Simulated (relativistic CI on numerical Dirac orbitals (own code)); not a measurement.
# Magnetism of No⁴⁺, 5f12, in a crystal field

Calculated by Dirac-Coulomb-Breit CI, KLI orbitals optimised for each configuration, a model potential for QED, valence Slater integrals scaled by 0.85, one configuration in a parametric crystal field (own radial code).

Field parameters in Wybourne normalisation; cubic f-shell fields have B⁴₄ = √(5/14) B⁴₀ and B⁶₄ = −√(7/2) B⁶₀. The field is a parameter set, without covalency.

S is read from ⟨S²⟩ = S(S + 1).

Powder χT (cm³ K mol⁻¹) by Van Vleck's formula, with temperature-independent terms:

```csv
Field,2 K,5 K,10 K,20 K,50 K,100 K,200 K,300 K
"D3d, B20 = 2840, B40 = -1340, B43 = 6560, B60 = -690, B63 = -2000, B66 = -230 cm⁻¹",0.221,0.553,1.11,2.16,3.9,4.87,5.66,6
"D4h, B20 = -860, B40 = -3020, B44 = -1410, B60 = 2010, B64 = -380 cm⁻¹",5.9,6.04,6.06,6.08,6.12,6.19,6.33,6.49
"D4h, B20 = 7010, B40 = 2190, B44 = -4880, B60 = -100, B64 = -1090 cm⁻¹",0.424,1.06,2.1,3.7,5.23,5.63,5.8,5.89
"Oh, B40 = 6970, B60 = 2060 cm⁻¹",0.0286,0.0715,0.143,0.286,0.715,1.43,2.82,3.97
"Oh, B40 = 5360, B60 = 1220 cm⁻¹",0.0453,0.113,0.227,0.453,1.13,2.26,4.12,5.2
"Oh, B40 = 7270, B60 = 520 cm⁻¹",0.0401,0.1,0.201,0.401,1,2,3.73,4.82
```

Question: For Oh, B40 = 7270, B60 = 520 cm⁻¹: what effective moment follows at 300 K?

Answer: μ_eff = √(8χT) = 6.21 μB. The LS value g√(J(J + 1)) of the free ion's ³H6 level is 7.56 μB. The ground level is a non-magnetic singlet, so χT starts at zero and rises through temperature-independent paramagnetism and the filling of excited levels.
